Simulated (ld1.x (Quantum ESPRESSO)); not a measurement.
**Building the ultrasoft potential for Ru (PBE, fully relativistic).**

Input for ld1.x (Quantum ESPRESSO) 7.5:

```
&input
   title='Ru', zed=44., rel=2, dft='PBE', iswitch=3,
   config='[Kr] 4d6.5 5s0 5p0', rel_dist='average',
   nld=5, rlderiv=2.50, eminld=-9.0, emaxld=5.0, deld=0.04
 /
 &inputp
   pseudotype=3, tm=.true., lloc=-1, rcloc=1.80,
   nlcc=.true., new_core_ps=.true., rcore=1.50,
   which_augfun='PSQ', rmatch_augfun=1.25,
   file_pseudopw='Ru.UPF', file_wfcaegen='ae.wfc', file_wfcncgen='nc.wfc', file_beta='beta', file_chi='chi', file_wfcusgen='us.wfc'
 /
6
4S  1  0   2.00   0.00  1.55  1.80  0.0
5S  2  0   0.00   0.00  1.55  1.80  0.0
4P  2  1   6.00   0.00  1.65  2.05  0.0
5P  3  1   0.00   0.00  1.65  2.05  0.0
4D  3  2   6.50   0.00  1.75  2.30  0.0
4D  3  2   0.00  -0.05  1.75  2.30  0.0
 &test
   configts(1)='4s2 4p6 4d6.5 5s0 5p0'
 /
```

Command:

```bash
ld1.x < Ru.in > Ru.out
```

Resulting log (shortened: banner, matrices, multipoles, cross overlaps and the repeated all-electron block are left out):

```
[... start of the log left out ...]

     Wfc 4S LC norm =  0.99965315 SC norm =  0.00034683 missing  0.00000002

     Wfc 5S LC norm =  0.99995182 SC norm =  0.00004491 missing  0.00000327

     Wfc 4P LC norm =  0.99970417 SC norm =  0.00029579 missing  0.00000004

     Wfc 4P LC norm =  0.99971760 SC norm =  0.00028228 missing  0.00000012

     Wfc 5P LC norm =  0.99996776 SC norm =  0.00003178 missing  0.00000046

     Wfc 5P LC norm =  0.99996905 SC norm =  0.00002569 missing  0.00000526

     Wfc 4D LC norm =  0.99984271 SC norm =  0.00015723 missing  0.00000006

     Wfc 4D LC norm =  0.99984594 SC norm =  0.00015190 missing  0.00000216
      Wfc-us  4S rcutus= 1.805  Estimated cut-off energy=    17.28 Ry
      Wfc-us  5S rcutus= 1.805  Estimated cut-off energy=    35.35 Ry
      Wfc-us  4P rcutus= 2.046  Estimated cut-off energy=    20.94 Ry
      Wfc-us  4P rcutus= 2.046  Estimated cut-off energy=    20.83 Ry
      Wfc-us  5P rcutus= 2.046  Estimated cut-off energy=    39.46 Ry
      Wfc-us  5P rcutus= 2.046  Estimated cut-off energy=    39.24 Ry
      Wfc-us  4D rcutus= 2.318  Estimated cut-off energy=    22.01 Ry
      Wfc-us  4D rcutus= 2.318  Estimated cut-off energy=    21.98 Ry
      Wfc-us  4D rcutus= 2.318  Estimated cut-off energy=    38.43 Ry
      Wfc-us  4D rcutus= 2.318  Estimated cut-off energy=    38.21 Ry

     Q pseudized with Bessel functions
     Expected ecutrho=     311.5641 due to l1=  2   l2=  2

 %%%%%%%%%%%%%%%%%%%%%%%%%%%%%%%%%%%%%%%%%%%%%%%%%%%%%%%%%%%%%%%%%%%%%%%%%%%%%%
     Error in routine chargeps (1):
     negative rho
 %%%%%%%%%%%%%%%%%%%%%%%%%%%%%%%%%%%%%%%%%%%%%%%%%%%%%%%%%%%%%%%%%%%%%%%%%%%%%%

     stopping ...
```

The run stopped because the spherical valence density built from the smooth waves and the augmentation charge turned negative at some radius.

The run took about 0.14 s on one core of a shared server CPU.
